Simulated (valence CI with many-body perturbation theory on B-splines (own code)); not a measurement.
# Forbidden lines of Lr61+

Computed by configuration interaction combined with many-body perturbation theory (CI+MBPT): six valence electrons over a frozen Dirac-Fock core [Kr], radial functions for each j: 7 s, 7 p, 8 d, 6 f, 4 g, 1 h, with the one-electron correlation potential Σ1, the two-electron term Σ2, the three-electron term Σ3, Breit, model QED; selected CI, second order for the rest, scaled by the run's own slope (own B-spline code, finite nucleus).

No measured spectrum was set against this ion. As an estimate, large intervals hold to a few tenths of a per cent, small ones and those within an open d or f shell to about a per cent. Among the levels kept, up to 680 cm⁻¹ of a level comes from second order outside the variational space, and about a tenth of that is noise between levels of different J, which matters for small intervals. The list stops below the first excitations out of the core. Only levels of the ground parity were solved; by the run's estimate the other parity begins above the list, which can be wrong where configurations are misplaced.

Lines 1 to 50 of 79 in falling wavelength, among levels below 1797600 cm⁻¹, chosen from the decays that carry over 1 % of a level's rate. Wavelengths and rates use the calculated energies. Electric multipoles are in the length gauge with retardation, E1 and E2 with the static RPA response of the core. M1 uses the relativistic operator with retardation. S is in atomic units (e²a₀⁴ for E2 and M2, e²a₀⁶ for E3), for M1 in squared Bohr magnetons. Weak lines are less certain than strong ones. Lines between different terms over intervals too small for the method are left out, as are lines whose strength nearly cancels. The highest levels of a list are the least certain.

Levels are named by their leading jj configuration (3d3/2^4 stands for four electrons in 3d with j = 3/2), which in mixed levels can hold well under half, so a name can repeat and another be missing. Letters in brackets count levels of one name in rising energy.

| λ vac (nm) | Upper | Lower | Type | A (s⁻¹) | S (a.u.) |
| --- | --- | --- | --- | --- | --- |
| 256.2 | (4d3/2^4 4d5/2^2) J=2 | (4d3/2^4 4d5/2^2) J=4 | E2 | 1.26e-02 | 6.23e-03 |
| 100.6 | (4d3/2^3 4d5/2^3) J=0 | (4d3/2^3 4d5/2^3) J=1 [a] | M1 | 1.16e+04 | 4.39e-01 |
| 99.58 | (4d3/2^4 4d5/2^2) J=0 | (4d3/2^4 4d5/2^2) J=2 | E2 | 5.55e+00 | 4.85e-03 |
| 63.75 | (4d3/2^3 4d5/2^3) J=4 [b] | (4d3/2^3 4d5/2^3) J=4 [a] | M1 | 4.24e+03 | 3.67e-01 |
| 60.58 | (4d3/2^3 4d5/2^3) J=2 [b] | (4d3/2^3 4d5/2^3) J=3 [a] | M1 | 8.21e+03 | 3.38e-01 |
| 15.33 | (4d3/2^2 4d5/2^4) J=2 [a] | (4d3/2^3 4d5/2^3) J=1 [b] | M1 | 4.52e+05 | 3.02e-01 |
| 15.05 | (4d3/2^2 4d5/2^4) J=0 | (4d3/2^3 4d5/2^3) J=1 [b] | M1 | 9.91e+05 | 1.25e-01 |
| 15.00 | (4d3/2^3 4d5/2^3) J=1 [a] | (4d3/2^4 4d5/2^2) J=0 | M1 | 1.88e+06 | 7.07e-01 |
| 14.73 | (4d3/2^2 4d5/2^4) J=4 [a] | (4d3/2^3 4d5/2^3) J=4 [b] | M1 | 3.49e+05 | 3.72e-01 |
| 14.62 | (4d3/2^2 4d5/2^4) J=3 [a] | (4d3/2^3 4d5/2^3) J=2 [b] | M1 | 5.91e+05 | 4.79e-01 |
| 14.59 | (4d3/2^2 4d5/2^4) J=3 [a] | (4d3/2^3 4d5/2^3) J=3 [c] | M1 | 2.97e+05 | 2.39e-01 |
| 14.23 | (4d3/2^2 4d5/2^4) J=5 | (4d3/2^3 4d5/2^3) J=4 [b] | M1 | 1.67e+06 | 1.96e+00 |
| 13.87 | (4d3/2^2 4d5/2^4) J=2 [a] | (4d3/2^3 4d5/2^3) J=3 [b] | M1 | 2.89e+05 | 1.43e-01 |
| 13.70 | (4d3/2^2 4d5/2^4) J=3 [b] | (4d3/2^3 4d5/2^3) J=2 [b] | M1 | 4.59e+05 | 3.07e-01 |
| 13.68 | (4d3/2^2 4d5/2^4) J=1 | (4d3/2^3 4d5/2^3) J=2 [b] | M1 | 2.28e+06 | 6.48e-01 |
| 13.60 | (4d3/2^2 4d5/2^4) J=3 [b] | (4d3/2^3 4d5/2^3) J=4 [b] | M1 | 2.72e+06 | 1.77e+00 |
| 13.51 | (4d3/2^2 4d5/2^4) J=1 | (4d3/2^3 4d5/2^3) J=1 [b] | M1 | 2.24e+06 | 6.14e-01 |
| 13.47 | (4d3/2^3 4d5/2^3) J=3 [a] | (4d3/2^4 4d5/2^2) J=2 | M1 | 3.23e+06 | 2.05e+00 |
| 13.34 | (4d3/2^2 4d5/2^4) J=4 [b] | (4d3/2^3 4d5/2^3) J=3 [c] | M1 | 4.13e+05 | 3.27e-01 |
| 13.32 | (4d3/2^2 4d5/2^4) J=4 [a] | (4d3/2^3 4d5/2^3) J=3 [b] | M1 | 7.44e+05 | 5.86e-01 |
| 13.28 | (4d3/2^2 4d5/2^4) J=2 [b] | (4d3/2^3 4d5/2^3) J=2 [b] | M1 | 3.05e+05 | 1.32e-01 |
| 13.27 | (4d3/2^2 4d5/2^4) J=4 [b] | (4d3/2^3 4d5/2^3) J=4 [b] | M1 | 1.16e+05 | 9.06e-02 |
| 13.13 | (4d3/2^2 4d5/2^4) J=3 [a] | (4d3/2^3 4d5/2^3) J=3 [b] | M1 | 9.20e+05 | 5.40e-01 |
| 13.12 | (4d3/2^2 4d5/2^4) J=2 [b] | (4d3/2^3 4d5/2^3) J=1 [b] | M1 | 1.60e+05 | 6.69e-02 |
| 13.04 | (4d3/2^3 4d5/2^3) J=1 [a] | (4d3/2^4 4d5/2^2) J=2 | M1 | 1.18e+07 | 2.92e+00 |
| 12.98 | (4d3/2^2 4d5/2^4) J=3 [a] | (4d3/2^3 4d5/2^3) J=2 [a] | M1 | 2.45e+06 | 1.39e+00 |
| 12.95 | (4d3/2^2 4d5/2^4) J=1 | (4d3/2^3 4d5/2^3) J=0 | M1 | 2.82e+06 | 6.82e-01 |
| 12.80 | (4d3/2^3 4d5/2^3) J=3 [a] | (4d3/2^4 4d5/2^2) J=4 | M1 | 8.49e+06 | 4.62e+00 |
| 12.76 | (4d3/2^2 4d5/2^4) J=2 [a] | (4d3/2^3 4d5/2^3) J=1 [a] | M1 | 5.50e+06 | 2.12e+00 |
| 12.76 | (4d3/2^3 4d5/2^3) J=4 [a] | (4d3/2^4 4d5/2^2) J=4 | M1 | 1.02e+07 | 7.04e+00 |
| 12.60 | (4d3/2^2 4d5/2^4) J=4 [a] | (4d3/2^3 4d5/2^3) J=5 | M1 | 2.48e+06 | 1.65e+00 |
| 12.57 | (4d3/2^2 4d5/2^4) J=0 | (4d3/2^3 4d5/2^3) J=1 [a] | M1 | 2.51e+07 | 1.85e+00 |
| 12.53 | (4d3/2^3 4d5/2^3) J=1 [b] | (4d3/2^4 4d5/2^2) J=0 | M1 | 4.70e+06 | 1.03e+00 |
| 12.39 | (4d3/2^2 4d5/2^4) J=3 [b] | (4d3/2^3 4d5/2^3) J=3 [b] | M1 | 4.70e+06 | 2.32e+00 |
| 12.37 | (4d3/2^2 4d5/2^4) J=2 [a] | (4d3/2^3 4d5/2^3) J=3 [a] | M1 | 1.69e+07 | 5.92e+00 |
| 12.30 | (4d3/2^2 4d5/2^4) J=2 [c] | (4d3/2^3 4d5/2^3) J=2 [b] | M1 | 5.33e+06 | 1.84e+00 |
| 12.28 | (4d3/2^2 4d5/2^4) J=2 [c] | (4d3/2^3 4d5/2^3) J=3 [c] | M1 | 4.75e+06 | 1.63e+00 |
| 12.27 | (4d3/2^2 4d5/2^4) J=5 | (4d3/2^3 4d5/2^3) J=6 | M1 | 5.60e+06 | 4.22e+00 |
| 12.25 | (4d3/2^2 4d5/2^4) J=3 [b] | (4d3/2^3 4d5/2^3) J=2 [a] | M1 | 3.15e+06 | 1.50e+00 |
| 12.23 | (4d3/2^2 4d5/2^4) J=1 | (4d3/2^3 4d5/2^3) J=2 [a] | M1 | 2.11e+06 | 4.29e-01 |
| 12.23 | (4d3/2^2 4d5/2^4) J=5 | (4d3/2^3 4d5/2^3) J=5 | M1 | 2.84e+06 | 2.12e+00 |
| 12.18 | (4d3/2^3 4d5/2^3) J=2 [a] | (4d3/2^4 4d5/2^2) J=2 | M1 | 6.36e+06 | 2.13e+00 |
| 12.17 | (4d3/2^2 4d5/2^4) J=2 [c] | (4d3/2^3 4d5/2^3) J=1 [b] | M1 | 2.62e+06 | 8.74e-01 |
| 12.11 | (4d3/2^2 4d5/2^4) J=4 [b] | (4d3/2^3 4d5/2^3) J=3 [b] | M1 | 1.41e+06 | 8.37e-01 |
| 12.11 | (4d3/2^3 4d5/2^3) J=5 | (4d3/2^4 4d5/2^2) J=4 | M1 | 2.22e+06 | 1.61e+00 |
| 12.06 | (4d3/2^3 4d5/2^3) J=6 | (4d3/2^4 4d5/2^2) J=4 | E2 | 1.81e+03 | 5.38e-04 |
| 12.05 | (4d3/2^3 4d5/2^3) J=3 [b] | (4d3/2^4 4d5/2^2) J=2 | M1 | 1.01e+06 | 4.57e-01 |
| 12.04 | (4d3/2^2 4d5/2^4) J=2 [b] | (4d3/2^3 4d5/2^3) J=3 [b] | M1 | 2.80e+06 | 9.05e-01 |
| 12.00 | (4d3/2^2 4d5/2^4) J=6 | (4d3/2^3 4d5/2^3) J=6 | M1 | 4.21e+06 | 3.51e+00 |
| 11.96 | (4d3/2^2 4d5/2^4) J=4 [a] | (4d3/2^3 4d5/2^3) J=4 [a] | M1 | 1.40e+07 | 8.01e+00 |

Timing: the calculation behind this took 18 min of wall time on one thread of Intel Xeon at 2.3 GHz. The host was shared, so the time is rough.
